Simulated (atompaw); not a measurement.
# thorium (Th): one change to a PAW (atompaw) potential, before and after

* Element: Th (Z = 90)
* Generator: atompaw 4.2.0.5
* Type: PAW
* Functional: LDA (PW92)
* Relativity: scalar-relativistic
* Frozen core: [Xe] 4f14 5d10
* Valence charge: 12
* Reference configuration: 5f0 6s2 6p6 6d2 7s2 7p0
* Partial waves: 6s (bound): rc 1.95 bohr; 7s (bound): rc 3.00 bohr; 6p (bound): rc 2.70 bohr; 7p (bound, empty): rc 2.80 bohr; 6d (bound): rc 3.00 bohr; 6d channel at 3.1 Ry: rc 3.00 bohr; 5f (bound, empty): rc 1.50 bohr; 5f channel at 1.25 Ry: rc 3.00 bohr
* Local potential: bessel scheme, radius 2.75 bohr
* Core correction: smooth core density matched at 2.75 bohr
* Augmentation charge: sinc compensation charge, radius 2.30 bohr; PAW radius 3.00 bohr; waves and projectors: custom rrkj vanderbiltortho

All-electron outer shells of the reference configuration (LDA (PW92), scalar-relativistic, ld1.x):

```tsv
shell	level (eV)	outermost node (bohr)	outermost maximum (bohr)
5p	-190.54	0.42	0.73
5d	-90.97	0.44	0.84
6s	-46.17	0.81	1.40
6p	-23.48	0.92	1.67
7s	-4.57	1.82	3.49
5f	-3.99	0.46	1.15
6d	-3.21	1.13	2.43
7p	-1.33	2.27	4.89
```

Change: wave 6s (bound): rc 1.95 bohr becomes 6s (bound): rc 2.84 bohr.

Cutoffs: the cutoffs (Ry, on a coarse ladder) from which the occupation-weighted sum of valence levels, in a spherical-Bessel basis at the reference potential, stays within 10 and 1 mRy of its value at 400 Ry; they do not see the model core or the augmentation charge, which bear on the density cutoff.

Question: What does the change do?

Answer: The potential gets softer (12 Ry and 21 Ry → 12 Ry and 18 Ry); the range in which the s phases agree widens (upper end 2.1 → 3.2); neither file shows a bound ghost.

```tsv
quantity	base	changed
cutoff, loose	12 Ry	12 Ry
cutoff, tight	21 Ry	18 Ry
loose cutoff by channel (10 mRy a level)	s 10 Ry, p 8 Ry, d 8 Ry	s 6 Ry, p 8 Ry, d 8 Ry
bound ghosts	none	none
s: phases at 3.02 bohr within 0.05 rad from the reference energy up to (Ry; the scan ends near 5)	2.1	3.2
p: phases at 3.02 bohr within 0.05 rad from the reference energy up to (Ry; the scan ends near 5)	1.1	1.1
d: phases at 3.02 bohr within 0.05 rad from the reference energy up to (Ry; the scan ends near 5)	to the end of the scan	to the end of the scan
f: phases at 3.02 bohr within 0.05 rad from the reference energy up to (Ry; the scan ends near 5)	to the end of the scan	to the end of the scan
lowest overlap eigenvalue by channel	s 0.42, p 0.12, d 0.85, f 0.56	s 0.55, p 0.12, d 0.85, f 0.56
```

Base: The cutoffs count occupied waves only; the empty 5f level needs 55 Ry at the loose tolerance. Changed file: The cutoffs count occupied waves only; the empty 5f level needs 55 Ry at the loose tolerance. The cutoffs see the waves, projectors and local potential, not the compensation charge or the core.

Time and hardware: of two timed runs behind this, the shorter needed 13 s of wall time and the longer 14 s, on one thread (processor not recorded).
